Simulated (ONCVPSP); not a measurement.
## Building the ONCV potential for bismuth (PBEsol, scalar-relativistic).

* Element: bismuth (Bi)
* Generator: ONCVPSP 4.0.1
* Type: optimised norm-conserving Vanderbilt (ONCV)
* Functional: PBEsol
* Relativity: scalar-relativistic
* Frozen core: [Kr] 4d10 4f14
* Valence charge: 23
* Reference configuration: 5s2 5p6 5d10 6s2 6p3
* Partial waves: 5s+6s: rc 1.55 bohr, ncon 4, nbas 7, qcut 7.9 1/bohr, 2 projectors; 5p+6p: rc 1.70 bohr, ncon 3, nbas 7, qcut 6.8 1/bohr, 2 projectors; 5d: rc 0.55 bohr, ncon 3, nbas 6, qcut 18.3 1/bohr, 2 projectors, debl 1.5 Ha
* Local potential: polynomial inside 0.45 bohr (lpopt 5, dvloc0 6 Ha)
* Core correction: Teter function fitted to the true core (icmod 2), fcfact 0.35

All-electron outer shells of the reference configuration (PBEsol, scalar-relativistic, ld1.x):

```tsv
shell	level (eV)	outermost node (bohr)	outermost maximum (bohr)
4d	-429.87	0.19	0.38
5s	-157.81	0.44	0.77
4f	-152.63	–	0.34
5p	-95.82	0.48	0.86
5d	-27.06	0.51	1.03
6s	-14.53	0.98	1.86
6p	-4.60	1.14	2.44
```

(1) Does the generator finish with these settings?

Answers

(1) No. ONCVPSP 4.0.1 stopped with "ERROR pspot: first pseudo wave function has node, program will stop": the optimised pseudo-wave of the first projector has a node, so the radial equation cannot be inverted for a potential. It happened in the d channel.

The ONCVPSP run behind this lasted 0.87 s of wall time on one thread (processor not recorded).
